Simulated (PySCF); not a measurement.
Calculated properties of `Fc1ccccc1F`

Compound: C6H4F2.
Cartesian coordinates in Å at the PBE0-D3(BJ)/def2-SVP level; atoms count from 1:
```
atom  x, y, z in Å
F1    -1.507    2.218   -0.019
C2    -0.742    1.132   -0.010
C3     0.641    1.241   -0.017
C4     1.425    0.087   -0.007
C5     0.821   -1.168    0.010
C6    -0.570   -1.275    0.017
C7    -1.347   -0.126    0.007
F8    -2.673   -0.206    0.014
H9     1.084    2.239   -0.030
H10    2.513    0.175   -0.012
H11    1.431   -2.073    0.017
H12   -1.074   -2.244    0.029
```

Some functional groups and rings: benzene ring and C–F bond.

**PBE0-D3(BJ)/def2-SVP geometry optimisation, gas phase (PySCF)**

```
Point group                  : C2v
Rotational constants A, B, C : 3.271, 2.231, 1.326 GHz
```

**PBE0/pcSseg-1 ground state and GIAO shieldings, non-relativistic (PySCF)**

```
Dipole moment                                               : 2.41 D
HOMO energy                                                 : -7.33 eV
LUMO energy                                                 : -0.65 eV
HOMO–LUMO gap                                               : 6.68 eV
Lowest Hirshfeld atomic charge                              : -0.07 e on F1/F8
Highest Hirshfeld atomic charge                             : +0.07 e on C2/C7
13C chemical shifts (computed TMS as zero) by class         : 158.5 (C2/C7), 129.2 (C4/C5), 123.0 (C3/C6) ppm
1H chemical shifts (computed TMS as zero) by class          : 7.26 (H9/H12), 7.18 (H10/H11) ppm
Isotropic shieldings of nuclei other than C and H, by class : 317 (F1/F8) ppm
Mayer bond orders between heavy atoms                       : F1–C2 0.92, C2–C3 1.44, C3–C4 1.41, C4–C5 1.45, C5–C6 1.41, C6–C7 1.44, C7–F8 0.92, C7–C2 1.34
```

From B3LYP/pcJ-1 indirect spin-spin coupling, non-relativistic, gas phase; spin–dipole term left out for some pairs (PySCF):

```
Largest of the computed one-bond spin–spin couplings (means over like bonds) : 19F–13C -316.6 (F1–C2 and 1 like it), 13C–1H +171.1 (C4–H10 and 1 like it), 13C–1H +170.2 (C3–H9 and 1 like it), 13C–13C +85.7 (C2–C7), 13C–13C +77.4 (C2–C3 and 1 like it), 13C–13C +63.9 (C3–C4 and 1 like it), 13C–13C +62.3 (C4–C5) Hz
```

Monoisotopic mass from the formula: 114.0281 u.

With B = h/(8π²I), that is 505.379 GHz u Å² over I, the principal moments of inertia are 154.5, 226.5 and 381.0 u Å² (most abundant isotopes). The rotational constants make it an asymmetric top with κ = (2B − A − C)/(A − C) = -0.07, midway between the prolate (−1) and oblate (+1) limits. In atomic units the dipole is 0.95 e·bohr (1 au = 2.5417 D). Point group C2v permits a dipole; with 2.41 D the species has a pure rotational spectrum.

Wall time of the runs with 12 atoms in the input: PBE0/pcSseg-1 NMR shielding, 15 s; B3LYP/pcJ-1 indirect spin-spin coupling, 31 s; PBE0-D3(BJ)/def2-SVP geometry optimisation, 52 s. They ran on one thread (processor not recorded). Each time covers all that its run computed.
